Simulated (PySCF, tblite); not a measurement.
Compound: C6H11P3.
Numbering: `[PH2:1][CH2:2]/[P:3]=[P:4]\[C:5]1=[CH:6][CH2:7][CH2:8][CH2:9]1` (hydrogens: H10, H11 on P1; H12, H13 on C2; H14 on C6; H15, H16 on C7; H17, H18 on C8; H19, H20 on C9)

Geometry (GFN2-xTB, Å), atoms numbered from 1 in this order:
```
atom  x, y, z in Å
P1     2.7291   -0.3263   -1.2006
C2     2.1113    1.0564   -0.1130
P3     2.3962    0.7240    1.7038
P4     0.6489    0.0298    2.4950
C5    -0.5272   -0.0090    1.1136
C6    -1.2125    1.0123    0.6045
C7    -2.1306    0.5759   -0.4975
C8    -1.6302   -0.8398   -0.8254
C9    -0.9133   -1.3077    0.4480
H10    3.9716   -0.4487   -0.5779
H11    2.2089   -1.3749   -0.4371
H12    2.6815    1.9491   -0.3888
H13    1.0591    1.2400   -0.3493
H14   -1.1610    2.0360    0.9366
H15   -2.0917    1.2432   -1.3597
H16   -3.1631    0.5614   -0.1353
H17   -0.9098   -0.7915   -1.6447
H18   -2.4363   -1.5098   -1.1174
H19   -1.5835   -1.8658    1.1076
H20   -0.0527   -1.9439    0.2345
```

The calculation used PBE0/pcSseg-1 in PySCF (dipole) on a GFN2-xTB geometry, gas phase.

Masses are those of the commonest isotopes; rigid-rotor values at the optimised geometry. The values belong to one conformer with, in the numbering `[PH2:1][CH2:2]/[P:3]=[P:4]\[C:5]1=[CH:6][CH2:7][CH2:8][CH2:9]1`, H–P1–C2–P3 -47° and 45°, P1–C2–P3–P4 -99°, P3–P4–C5–C6 -80°, C5–C6–C7–C8 -14°, C6–C7–C8–C9 23°, C7–C8–C9–C5 -24°, P4–C5–C9–C8 -167°.

(1) What are A, B and C (cm⁻¹)?

(2) What kind of rotor is it?

(3) What does the inertial defect say?

(4) Give the other two planar moments, Paa and Pbb, and the rms extents of the mass along the axes.

(5) Where do the levels up to J = 4 lie, in MHz?

(6) Which lines would a microwave search look for?

Results:

(1) Ia = 409.72, Ib = 649.02, Ic = 885.03 u·Å²; 505379 MHz·u·Å²/I gives 1233, 778.7 and 571.0 MHz, that is A = 0.04114, B = 0.02597, C = 0.01905 cm⁻¹.

(2) An asymmetric top. Ray's parameter κ = (2B − A − C)/(A − C) = -0.373; −1 is the prolate and +1 the oblate limit.

(3) Not planar: Δ = Ic − Ia − Ib = -173.71 u·Å². For a rigid frame Δ = −2 Σ m c², so Σ m c² = 86.86 u·Å² lies off the ab plane: 22.98 from hydrogen and 63.88 from heavier atoms. The atom farthest from that plane is 1.98 Å away.

(4) Paa = Σ m a² = (Ib + Ic − Ia)/2 = 562.17 and Pbb = Σ m b² = (Ia + Ic − Ib)/2 = 322.86 u·Å². With the mass M = 176.01 u, the rms extents √(P/M) along a, b and c are 1.79, 1.35, 0.70 Å.

(5) Above 0(0,0):
J = 1: 1(0,1) 1350, 1(1,1) 1805, 1(1,0) 2012
J = 2: 2(0,2) 3993, 2(1,2) 4296, 2(1,1) 4919, 2(2,1) 6284, 2(2,0) 6340
J = 3: 3(0,3) 7839, 3(1,3) 8002, 3(1,2) 9238, 3(2,2) 10333, 3(2,1) 10592, 3(3,1) 13157, 3(3,0) 13167
J = 4: 4(0,4) 12823, 4(1,4) 12897, 4(1,3) 14906, 4(2,3) 15687, 4(2,2) 16360, 4(3,2) 18645, 4(3,1) 18712, 4(4,1) 22480, 4(4,0) 22481
Those of J = 1 are B + C, A + C and A + B.

(6) The dipole components are |μa| = 1.51 D, |μb| = 1.59 D, |μc| = 0.73 D. Intensities carry the squares of the components, which stand as 0.90 : 1.00 : 0.21 (a : b : c). Some lines, for components of 0.1 D or more:

```json
{"type": "c", "branch": "Q", "J(Ka,Kc)": "2(1,2) ← 2(0,2)", "MHz": "304", "lower level (cm⁻¹)": "0.133"}
{"type": "a", "branch": "Q", "J(Ka,Kc)": "2(1,1) ← 2(1,2)", "MHz": "623", "lower level (cm⁻¹)": "0.143"}
{"type": "b", "branch": "Q", "J(Ka,Kc)": "1(1,0) ← 1(0,1)", "MHz": "662", "lower level (cm⁻¹)": "0.045"}
{"type": "a", "branch": "R", "J(Ka,Kc)": "1(0,1) ← 0(0,0)", "MHz": "1350", "lower level (cm⁻¹)": "0.000"}
{"type": "b", "branch": "Q", "J(Ka,Kc)": "3(2,1) ← 3(1,2)", "MHz": "1354", "lower level (cm⁻¹)": "0.308"}
{"type": "c", "branch": "Q", "J(Ka,Kc)": "2(2,1) ← 2(1,1)", "MHz": "1364", "lower level (cm⁻¹)": "0.164"}
{"type": "b", "branch": "Q", "J(Ka,Kc)": "3(1,2) ← 3(0,3)", "MHz": "1399", "lower level (cm⁻¹)": "0.261"}
{"type": "b", "branch": "Q", "J(Ka,Kc)": "2(2,0) ← 2(1,1)", "MHz": "1421", "lower level (cm⁻¹)": "0.164"}
{"type": "b", "branch": "R", "J(Ka,Kc)": "1(1,1) ← 0(0,0)", "MHz": "1805", "lower level (cm⁻¹)": "0.000"}
{"type": "b", "branch": "Q", "J(Ka,Kc)": "3(2,2) ← 3(1,3)", "MHz": "2330", "lower level (cm⁻¹)": "0.267"}
{"type": "a", "branch": "R", "J(Ka,Kc)": "2(1,2) ← 1(1,1)", "MHz": "2492", "lower level (cm⁻¹)": "0.060"}
{"type": "c", "branch": "Q", "J(Ka,Kc)": "3(3,1) ← 3(2,1)", "MHz": "2565", "lower level (cm⁻¹)": "0.353"}
{"type": "b", "branch": "Q", "J(Ka,Kc)": "3(3,0) ← 3(2,1)", "MHz": "2575", "lower level (cm⁻¹)": "0.353"}
{"type": "a", "branch": "R", "J(Ka,Kc)": "2(1,1) ← 1(1,0)", "MHz": "2907", "lower level (cm⁻¹)": "0.067"}
{"type": "b", "branch": "R", "J(Ka,Kc)": "3(1,2) ← 2(2,1)", "MHz": "2955", "lower level (cm⁻¹)": "0.210"}
{"type": "c", "branch": "R", "J(Ka,Kc)": "2(1,1) ← 1(0,1)", "MHz": "3570", "lower level (cm⁻¹)": "0.045"}
{"type": "a", "branch": "R", "J(Ka,Kc)": "3(1,3) ← 2(1,2)", "MHz": "3706", "lower level (cm⁻¹)": "0.143"}
{"type": "a", "branch": "R", "J(Ka,Kc)": "3(0,3) ← 2(0,2)", "MHz": "3846", "lower level (cm⁻¹)": "0.133"}
{"type": "a", "branch": "R", "J(Ka,Kc)": "3(2,1) ← 2(2,0)", "MHz": "4252", "lower level (cm⁻¹)": "0.211"}
{"type": "b", "branch": "R", "J(Ka,Kc)": "2(2,1) ← 1(1,0)", "MHz": "4271", "lower level (cm⁻¹)": "0.067"}
{"type": "c", "branch": "R", "J(Ka,Kc)": "2(2,1) ← 1(1,1)", "MHz": "4479", "lower level (cm⁻¹)": "0.060"}
{"type": "c", "branch": "R", "J(Ka,Kc)": "3(1,2) ← 2(0,2)", "MHz": "5246", "lower level (cm⁻¹)": "0.133"}
{"type": "b", "branch": "R", "J(Ka,Kc)": "3(2,2) ← 2(1,1)", "MHz": "5414", "lower level (cm⁻¹)": "0.164"}
{"type": "c", "branch": "R", "J(Ka,Kc)": "3(2,1) ← 2(1,1)", "MHz": "5673", "lower level (cm⁻¹)": "0.164"}
{"type": "b", "branch": "R", "J(Ka,Kc)": "3(2,1) ← 2(1,2)", "MHz": "6296", "lower level (cm⁻¹)": "0.143"}
{"type": "c", "branch": "R", "J(Ka,Kc)": "3(3,0) ← 2(2,0)", "MHz": "6827", "lower level (cm⁻¹)": "0.211"}
{"type": "c", "branch": "R", "J(Ka,Kc)": "3(3,1) ← 2(2,1)", "MHz": "6874", "lower level (cm⁻¹)": "0.210"}
```

Its GFN2-xTB frequencies are all real (lowest 24 cm⁻¹). Constants of a rigid frame at the computed geometry: no zero-point averaging, no centrifugal distortion.

One of the runs behind this, the PBE0/pcSseg-1 NMR shielding run (20 atoms in its input), took 2.4 min of wall time on one thread (processor not recorded).
